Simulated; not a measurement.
A set of 12 reactions (atomization), with CCSD(T)/CBS values in kJ/mol:

| reaction | ΔE |
| --- | --- |
| `C[O][GeH][OH]`• → C• + Ge• + 5 H• + 2 O• | 3100.5 |
| `[F][Al-]([F])([F])[SeH2+]` → Al• + 3 F• + 2 H• + Se• | 2572.9 |
| `Cc1cccc([N+](=O)[O-])c1` → 7 C• + 7 H• + N• + 2 O• | 7717.6 |
| `NC[SiH2][SiH2]Cl` → C• + Cl• + 8 H• + N• + 2 Si• | 4250.8 |
| `[SiH3]/C=C\[SiH2]Cl` → 2 C• + Cl• + 7 H• + 2 Si• | 4178.4 |
| `CC[O]`• → 2 C• + 5 H• + O• | 2915.0 |
| `C[NH][Al]1[BH][S]1` → Al• + B• + C• + 5 H• + N• + S• | 3520.2 |
| `C#CC=C` → 4 C• + 4 H• | 3558.9 |
| `[BH2][Ga]1[CH2][SiH2][AlH]1` → Al• + B• + C• + Ga• + 7 H• + Si• | 3578.3 |
| `C[O][Ga]([NH2])[Cl]` → C• + Cl• + Ga• + 5 H• + N• + O• | 3484.3 |
| `[F][In]([SH])[O][SiH3]` → F• + 4 H• + In• + O• + S• + Si• | 2820.7 |
| `CC([SiH3])NP` → 2 C• + 10 H• + N• + P• + Si• | 5047.6 |

Isolated molecules relaxed with PBE0-D4/def2-TZVP; ΔE leaves out vibrations. CBS: MP2 limit from def2 TZ/QZ plus the TZ coupled-cluster correction, frozen cores. This one scheme is used for every species, atoms too. Functionals use def2-TZVPP. B3LYP here is the variant with VWN-RPA as its local correlation; programs differ in this. Open shells (•) are unrestricted, without spin–orbit coupling. Spin–orbit coupling would lower the free atoms: a little for Al, B, C, Cl, F, O, S, Si; clearly for Ga, Ge, Se; strongly for In. Elements past krypton have def2 core potentials. Bonds to Ga, Ge, In, Se are less sure, by a few kJ/mol each and by 10 to 20 or more in all where they break to atoms, as the def2 sets lack core-valence functions. Scalar relativity is left out up to krypton. Each species was taken in one conformer, which may not be the lowest.

(1) Give the mean, mean absolute and largest difference (level minus CCSD(T)/CBS, kJ/mol) for: PBE-D4, r2SCAN-D4, PBE0-D4, B3LYP-D4, ωB97X-V, B2PLYP, PBE, r2SCAN, HF/def2-TZVPP, CCSD/def2-TZVPP, HF/def2-QZVPP, SCS-MP2/def2-QZVPP, MP2/CBS(def2), CCSD/CBS(def2). (Best estimate.)

The largest T1 diagnostic in the set is 0.018, for Al• (customary mark 0.045).

CCSD(T)/CBS is a level of theory with its own doubt, and the functionals carry their triple-zeta basis error, so these figures describe this set and don't rank the functionals.

Answers

(1) The program gave:
```
             level     mean  mean absolute  largest
            PBE-D4     78.0           85.9    436.0
         r2SCAN-D4     14.2           28.0    118.0
           PBE0-D4      2.1           44.8    173.3
          B3LYP-D4     -6.9           29.2    -68.4
           ωB97X-V     13.2           21.8     48.3
            B2PLYP    -47.1           47.1    -80.6
               PBE     54.1           72.2    389.1
            r2SCAN      8.2           27.8    105.4
     HF/def2-TZVPP  -1097.2         1097.2  -2428.2
   CCSD/def2-TZVPP   -171.0          171.0   -407.0
     HF/def2-QZVPP  -1090.9         1090.9  -2418.9
SCS-MP2/def2-QZVPP     11.0           16.1     71.2
     MP2/CBS(def2)     67.2           67.2    281.4
    CCSD/CBS(def2)    -64.8           64.8   -193.2
```

Wall-clock times of runs on species here (7 to 17 atoms): PBE-D4/def2-TZVPP single point (12 runs), 0.9 to 11 s each on 2 to 4 threads, plus one NVIDIA H100 GPU for 2 of the runs; r2SCAN-D4/def2-TZVPP single point (12 runs), 1.6 to 13 s each on 2 to 4 threads, plus one NVIDIA H100 GPU for 2 of the runs; B3LYP-D4/def2-TZVPP single point (12 runs), 1.1 to 13 s each on 2 to 4 threads, plus one NVIDIA H100 GPU for 2 of the runs; MP2/def2-QZVPP single point (12 runs), 8 to 54 s each on 2 to 4 threads, plus one NVIDIA H100 GPU for 3 of the runs; PBE0-D4/def2-TZVP relaxation (12 runs), 6.5 s to 1.7 min each on 2 to 4 threads, plus one NVIDIA H100 GPU for 3 of the runs; PBE0-D4/def2-TZVP vibrational analysis (7 runs), 33 s to 4.5 min each on 2 to 4 threads. They ran on various AMD EPYC, Arm Neoverse and Intel Xeon processors (where recorded). Some hosts and some GPUs were shared, so the times are rough. The program was a development build.
